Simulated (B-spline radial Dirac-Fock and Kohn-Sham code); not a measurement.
Relativistic shifts of the levels of Cf

System: neutral californium, [Rn] 5f10 7s2.

Both columns are ΔSCF binding energies of the configuration average from a radial B-spline solver: non-relativistic Hartree-Fock with a point nucleus, and Dirac-Fock with a finite nucleus and the Coulomb interaction alone, averaged over the two j levels with weights 2j+1.

```
shell  Hartree-Fock (eV)  Dirac-Fock (eV)  shift (eV)  shift (%)
   1s           115185.6         135861.2   +20675.58     +17.95
   2s            20378.1          26156.4    +5778.26     +28.36
   2p            19731.5          21736.7    +2005.17     +10.16
   3s             5297.8           6801.4    +1503.60     +28.38
   3p             4978.0           5558.8     +580.84     +11.67
   3d             4386.7           4356.8      -29.92      -0.68
   4s             1411.7           1832.5     +420.78     +29.81
   4p             1259.5           1416.5     +156.97     +12.46
   4d              976.8            965.6      -11.21      -1.15
   4f              581.6            533.1      -48.55      -8.35
   5s              320.6            427.8     +107.17     +33.42
   5p              257.5            292.2      +34.75     +13.49
   5d              145.2            138.1       -7.08      -4.88
   5f              16.43             6.58       -9.85     -59.95
   6s              46.22            64.45      +18.24     +39.46
   6p              26.74            29.84       +3.11     +11.62
   7s               4.35             5.21       +0.86     +19.77
```

Relativity binds 1s, 2s, 2p, 3s, 3p, 4s, 4p, 5s, 5p, 6s, 6p, 7s more strongly, among those listed most of all 6s in relative terms, and 3d, 4d, 4f, 5d, 5f more weakly, because the contracted s and p shells screen the nucleus better.

Values without a named source are computed, but for edge energies of neutral atoms, which are taken from tables.
